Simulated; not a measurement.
Sn XXXI, configuration [Ar] 3d2 (the NIST ground configuration).

All-electron calculation, Dirac Kohn-Sham, LDA (Slater exchange, Perdew-Wang correlation), spin-unpolarised, spherical densities, point nucleus; open shells are shared between the two j in proportion to 2j + 1. Program: a radial shooting solver on a logarithmic mesh with Libxc functionals.

Energy parts (eV):
| part | energy |
|---|---|
| total | -150975.647 |
| kinetic | 159810.644 |
| electron-nucleus | -336391.283 |
| Hartree | 28631.470 |
| exchange-correlation | -3026.477 |

Orbitals (lengths in bohr, moments of r in powers of bohr; r(max) is where P^2 peaks):
\begin{tabular}{lrrrrrr}
orbital & occ. & eigenvalue (eV) & <r> & r(max) & <r^4> & small-component weight \\ \hline
1s1/2 & 2 & -30394.92 & 0.02908 & 0.01879 & 3.416e-06 & 3.37e-02 \\
2s1/2 & 2 & -5777.889 & 0.1243 & 0.1060 & 0.0005689 & 7.23e-03 \\
2p1/2 & 2 & -5502.676 & 0.1050 & 0.08158 & 0.0003647 & 7.23e-03 \\
2p3/2 & 4 & -5269.563 & 0.1103 & 0.08606 & 0.0004264 & 6.91e-03 \\
3s1/2 & 2 & -2039.570 & 0.3139 & 0.2936 & 0.01860 & 2.49e-03 \\
3p1/2 & 2 & -1935.787 & 0.3006 & 0.2779 & 0.01677 & 2.44e-03 \\
3p3/2 & 4 & -1883.257 & 0.3092 & 0.2866 & 0.01862 & 2.36e-03 \\
3d3/2 & 0.8 & -1719.104 & 0.2723 & 0.2271 & 0.01259 & 2.25e-03 \\
3d5/2 & 1.2 & -1707.177 & 0.2750 & 0.2295 & 0.01300 & 2.22e-03 \\
\end{tabular}

The highest occupied level is 3d5/2 at -1707.2 eV. Summed over all electrons, <r^2> = 1.174 bohr^2, which gives a Langevin (diamagnetic) susceptibility term of -0.93 x 10^-6 cm^3/mol. The density falls to 0.001 e/bohr^3 at r = 0.91 bohr. For comparison, the ionisation energy in NIST's Atomic Spectra Database is 1763 eV (theoretical). In exact Kohn-Sham theory the highest level is minus the ionisation energy, but local and semilocal functionals leave it too shallow, through self-interaction and a potential that decays too fast; potentials with the right tail come closer.

Beside tabulated values, note that spin-unpolarised runs miss the spin-polarisation part of the exchange energy of open shells.

Run time: the run behind this took 0.07 s of wall time on one thread (processor not recorded).
